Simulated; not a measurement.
Values are calculated unless marked as measured or tabulated.
Problem. Excited configurations of Am13+: one electron is placed in a higher orbital outside [Hg] 6p1. The ground configuration is [Hg] 6p2. Code: a radial shooting solver on a logarithmic mesh with Libxc functionals. Model: scalar-relativistic Kohn-Sham, PBE, spin-polarised, spherical densities, finite nucleus; open shells are filled with parallel spins first (spin-orbit coupling, left out, can overturn this in heavy ions); Fermi nuclear charge, rms radius 5.9048 fm. Excitation = E - E(ground); binding = E(ion) - E, where the ion is the core of charge +14; n* = 14/sqrt(2 binding) in atomic units. These energies are relativistic, and a one-electron ion of charge +14 with no core already has n* below n in this formula (scalar-relativistic equation, point nucleus: 5f 4.999, 6d 5.999, 6f 5.999, 7s 6.995, 7p 6.997, 7f 6.999). The quantum defect is therefore taken as that value minus n*, so that it holds no relativistic shift of the bare ion.

outer orbital  excitation (eV)  binding (eV)     n*  quantum defect  eigenvalue (eV)  <r> (bohr)
5f                      -3.648        217.00  3.506           1.494          -205.81      0.9715
6d                      44.493        168.86  3.974           2.025          -162.14       1.570
6f                      88.663        124.69  4.625           1.374          -119.26       1.922
7p                      86.732        126.62  4.589           2.408          -122.43       2.253
7f                      129.40        83.945  5.636           1.363          -81.016       3.054

Estimate the row for 7s.

Solution. excitation (eV) 68.686; binding (eV) 144.66; n* 4.293; quantum defect 2.702; eigenvalue (eV) -139.78; <r> (bohr) 2.028. The Delta-SCF ionisation energy is 213.35 eV (NIST Atomic Spectra Database: 225 eV, theoretical). Self-interaction in the functional shifts the binding energies and quantum defects, so they are the method's values and not measured ones. Open shells are spherical and high-spin; term and fine-structure splittings are not resolved. Spin-orbit splitting is averaged out at the scalar-relativistic level. A negative excitation energy means that this level of theory puts the configuration below the NIST ground configuration.

Cost: 8 timed runs behind this took 0.31 to 0.34 s of wall time each (median 0.33 s), on one thread (processor not recorded).
